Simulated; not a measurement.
Kinetic energies: the exact non-interacting value of the Kohn-Sham orbitals and orbital-free approximations, as 100 (|E| - |E exact|)/|E exact|, negative where the magnitude is too small. Species: Xe [Xe]; Bi4+ [Xe] 4f14 5d10 6s1; Er61+ [He] 2s2 2p3; Tc [Kr] 4d5 5s2. Calculated with a radial shooting solver on a logarithmic mesh with Libxc functionals: non-relativistic Kohn-Sham, exchange-only LDA, spin-polarised, spherical densities, point nucleus. Every spin shell is full or empty, so the densities are truly spherical. Functionals are evaluated on that one density, not self-consistently.

functional            Xe     Bi4+    Er61+       Tc
exact (hartree)  7223.66  20078.7  7214.90  4198.37
Thomas-Fermi       -5.19    -4.56    -7.90    -5.54
von Weizsacker    -59.52   -65.05   -32.98   -56.34
TF + vW/9          -0.69    -0.67    -0.46    -0.68
TF + vW/5          +2.91    +2.43    +5.50    +3.20
LC94               +0.05    +0.03    -0.05    +0.07
APBEK              +0.10    +0.05    0.00    +0.13
revAPBEK           +0.27    +0.18    +0.47    +0.33
Perdew 92          -0.68    -0.66    -0.44    -0.68
Thakkar            -0.62    -0.79    -0.23    -0.52
Pearson            -0.91    -0.82    -2.53    -0.96
LKT               +18.58   +15.69   +35.84   +20.32
PG1               +14.57   +12.23   +30.00   +16.00
DePristo-Kress     -0.12    -0.20    -0.47    -0.07
Ernzerhof          -0.43    -0.47    +0.78    -0.38

Time and hardware: 4 timed runs behind this needed 0.08 to 0.3 s of wall time each, on one thread (processor not recorded).
